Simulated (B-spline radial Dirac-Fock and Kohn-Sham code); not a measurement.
# Electron momentum distribution of Np⁶³⁺: Compton profiles

System: Np⁶³⁺ in the configuration 1s2 2s2 2p6 3s2 3p6 3d10 4s2.

Method: the impulse approximation on Dirac-Fock orbitals of the configuration average with a finite nucleus. Computed with a B-spline atomic structure program. pz is in atomic units of momentum; subshell profiles are per electron, for a selection of subshells; open shells are spread over both j values by their weights.

```tsv
pz	J total	J 1s1/2	J 3s1/2	J 3d3/2	J 4s1/2
2.5	0.8313	0.00729	0.0505	0.0232	0.0675
3	0.8088	0.00728	0.0484	0.0232	0.0588
4	0.7620	0.00727	0.0436	0.0232	0.0418
5	0.7180	0.00725	0.0381	0.0231	0.0282
7	0.6473	0.00721	0.0268	0.0230	0.0149
10	0.5570	0.00711	0.0135	0.0220	0.0130
15	0.3841	0.00689	0.00505	0.0176	0.00585
20	0.2494	0.00659	0.00451	0.0116	0.00171
30	0.1134	0.00583	0.00254	0.00353	0.00119
40	0.05660	0.00497	0.000681	0.000951	0.000350
60	0.01923	0.00334	0.000143	8.47e-05	4.85e-05
100	0.004730	0.00135	9.08e-05	2.24e-06	3.15e-05
```

Question: What is the peak value J(0), and which subshell contributes most to it?

Answer: J(0) = 0.8939. The 4s1/2 subshell gives the largest part, 21 %.

Mean momentum ⟨p⟩ by subshell (a.u.): 1s1/2 114, 2s1/2 40.5, 2p1/2 52.5, 2p3/2 42.0, 3s1/2 20.6, 3p1/2 24.4, 3p3/2 21.4, 3d3/2 25.5, 3d5/2 24.6, 4s1/2 12.9.
